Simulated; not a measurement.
Polarisability of the dubnium ion Db2+, [Rn] 5f14 6d2 7s1, at imaginary frequency. All-electron calculation, scalar-relativistic Kohn-Sham, LDA (Slater exchange, Perdew-Wang correlation), spin-unpolarised, spherical densities, finite nucleus; Fermi nuclear charge, rms radius 5.96 fm (estimated from 0.836 A^(1/3) + 0.57 fm). Program: a radial shooting solver on a logarithmic mesh with Libxc functionals. Response by self-consistent Sternheimer equations with the Hartree and adiabatic LDA kernel, the relativistic mass of each level held fixed and spin-orbit coupling left out.

w (hartree)  alpha1(iw) (bohr^3)
0.00266                    22.96
0.0143                     22.92
0.0360                     22.71
0.0697                     22.08
0.118                      20.67
0.186                      18.26
0.280                      15.05
0.413                      11.62
0.605                      8.532
0.892                      6.013
1.35                       4.027
2.12                       2.480
3.59                       1.321
6.94                      0.5354
17.5                      0.1232

Static values: alpha1 = 22.96 bohr^3 (3.402 angstrom^3; uncoupled 38.02). C6 = 185.5, triple-dipole C9 = 2800 atomic units. One-pole (London) frequency 4 C6 / (3 alpha1^2) = 0.469 hartree, against 0.699 for minus the highest occupied eigenvalue.

Run time: the calculation behind this took 4.9 s on one thread (processor not recorded).
